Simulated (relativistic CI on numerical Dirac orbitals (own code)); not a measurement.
## Line list: Electric-dipole lines, Pa⁵⁺

Method of calculation: Dirac-Coulomb-Breit CI, orbitals from a KLI potential per configuration, QED by a radiative potential, valence Slater integrals scaled by 0.85, P86 correlation energy added to each configuration (own radial code, finite nucleus).

Configuration list (outside the closed core [Xe] 4f14 5d10): 6s2 6p6, 6s2 6p5 6d, 6s2 6p5 5f, 6s2 6p5 6f, 6s2 6p5 7s, 6s 6p6 6d, 6s2 6p5 7p, 6s 6p6 6f, 6s 6p6 5f, 6s2 6p5 7d, 6p6 5f2, 6p5 5f2 6d, 6p5 5f3, 6p5 5f2 6f, 6p5 5f2 7s, 6p5 5f2 7p. Double excitations out of closed p, d and f shells are left out; levels of such configurations are missing from the list, as are those of other unlisted configurations, and high levels can miss mixing partners.

```
λ vac (nm)                  Lower                  Upper   A (s⁻¹)        gf  Branching (%)
    33.629       6s2 6p6 1S_0 [1]  6s2 6p5 6d 1P°_1 [29]  1.16e+11  5.90e+00           99.2
    38.580    6s2 6p5 5f 3D_1 [2]   6s 6p6 5f 3F°_2 [43]  1.14e+10  1.27e+00           25.0
    38.663    6s2 6p5 5f 1F_3 [7]   6s 6p6 5f 1F°_3 [57]  1.54e+10  2.41e+00           26.5
    38.765  6s2 6p5 6d 3F°_3 [12]    6s 6p6 6d 3D_2 [60]  2.43e+10  2.74e+00           56.4
    38.766    6s2 6p5 5f 3G_5 [5]   6s 6p6 5f 3F°_4 [55]  2.53e+10  5.14e+00           59.5
    39.078    6s2 6p5 5f 3G_4 [4]   6s 6p6 5f 3F°_3 [51]  1.84e+10  2.96e+00           54.1
    39.514    6s2 6p5 5f 3F_4 [8]   6s 6p6 5f 1F°_3 [57]  1.27e+10  2.08e+00           21.9
    39.959    6s2 6p5 5f 3G_4 [4]   6s 6p6 5f 3F°_3 [40]  1.03e+10  1.72e+00           39.1
    40.023    6s2 6p5 5f 3G_5 [5]  6s2 6p5 7d 3F°_4 [46]  9.10e+09  1.97e+00           46.6
    40.681       6s2 6p6 1S_0 [1]  6s2 6p5 7s 1P°_1 [23]  2.20e+10  1.63e+00           99.7
    44.027       6s2 6p6 1S_0 [1]  6s2 6p5 6d 3D°_1 [21]  2.85e+10  2.48e+00           97.4
    53.325  6s2 6p5 6d 3F°_2 [24]   6s2 6p5 6f 3G_3 [63]  1.67e+10  4.99e+00            n/a
    53.669  6s2 6p5 6d 3D°_2 [25]    6s 6p6 6d 3D_3 [70]  2.16e+10  6.54e+00           38.0
    54.875  6s2 6p5 6d 3F°_3 [12]   6s2 6p5 6f 3G_4 [38]  1.54e+10  6.25e+00            n/a
    55.597  6s2 6p5 6d 3F°_4 [14]   6s2 6p5 6f 3G_5 [39]  1.75e+10  8.92e+00            n/a
    56.114  6s2 6p5 6d 1D°_2 [15]   6s2 6p5 6f 1F_3 [48]  1.10e+10  3.62e+00            n/a
    56.497  6s2 6p5 6d 3F°_3 [26]   6s2 6p5 6f 3G_4 [64]  1.72e+10  7.39e+00            n/a
    58.186  6s2 6p5 6d 3D°_3 [17]   6s2 6p5 6f 3F_4 [49]  1.42e+10  6.49e+00            n/a
    144.77  6s2 6p5 7s 3P°_2 [22]   6s2 6p5 7p 3D_3 [30]  1.81e+09  3.98e+00           28.2
    147.80   6s2 6p5 7p 3D_3 [30]  6s2 6p5 7d 3F°_4 [46]  1.80e+09  5.32e+00            9.2
```

Terms are leading LS components. Brackets give the number of a level in order of energy, since labels repeat. The list gives strong lines, with weight on those to low levels, without lines whose two gauges differ by over a factor of 2.5, among the lowest 71 of 2300 levels, so that lines to higher ones, which can be the strongest, are missing. Levels whose partners in the same complex of configurations lie outside the list can be far off, and so can their lines. Rates are taken at the computed energies, electric ones in the length gauge.

At this charge configurations can still be misplaced by up to about 7 % of their energy. Levels and lines within the n = 5 or 6 shells can be off by up to 10 % or somewhat more, and those that change n by about 2 %, since core polarisation is missing. Levels that differ in their count of f electrons can be misplaced by several ten thousand cm⁻¹, since the correlation energy of f electrons is missing or only estimated; rates across such gaps can be off by orders of magnitude.

LS names give the leading component of a level, which can be under half, so a name can repeat, a term be missing and a line seem to break the LS rules.

The run behind this needed 1.9 s (wall time) on one thread of Intel Xeon 6975P-C (Granite Rapids). The host was shared with other jobs.
